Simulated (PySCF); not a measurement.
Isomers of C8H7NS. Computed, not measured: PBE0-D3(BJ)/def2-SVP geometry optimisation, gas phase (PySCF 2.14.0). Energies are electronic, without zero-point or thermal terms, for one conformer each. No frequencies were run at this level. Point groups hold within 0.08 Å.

Question: Rank from lowest to highest electronic energy at this level (kcal/mol).
A. `[SH:1][c:2]1[cH:3][cH:4][cH:5][c:6]2[cH:7][cH:8][nH:9][c:10]12` with H–S1–C2–C3 0°
B. `[CH3:1][S:2][c:3]1[cH:4][cH:5][c:6]([C:7]#[N:8])[cH:9][cH:10]1` with C1–S2–C3–C4 0° (4-(methylthio)benzonitrile)
C. `[CH2:1]=[CH:2][c:3]1[cH:4][s:5][c:6]2[cH:7][cH:8][nH:9][c:10]12` with C1–C2–C3–C4 180°

Answer: A (0.0), B (22.4), C (27.3).

As drawn, the lowest has an S–H bond, which the highest lacks; the highest has a C=C bond outside aromatic rings, which the lowest lacks.

```json
{"SMILES": "Sc1cccc2cc[nH]c12", "E (Eh)": "-761.08901", "E rel (kcal/mol)": "0.0", "dipole (D)": "1.21", "point group": "Cs", "A, B, C (MHz)": "1782, 1167, 704.9"}
{"SMILES": "CSc1ccc(C#N)cc1", "E (Eh)": "-761.05339", "E rel (kcal/mol)": "22.4", "dipole (D)": "5.32", "point group": "Cs", "A, B, C (MHz)": "4090, 559.6, 493.9"}
{"SMILES": "C=Cc1csc2cc[nH]c12", "E (Eh)": "-761.04556", "E rel (kcal/mol)": "27.3", "dipole (D)": "2.05", "point group": "Cs", "A, B, C (MHz)": "1676, 1223, 707.2"}
```

Time and hardware: 3 timed runs behind this (PBE0-D3(BJ)/def2-SVP geometry optimisation; inputs of 17 atoms) took 2 to 4.9 min of wall time each, on one thread (processor not recorded).
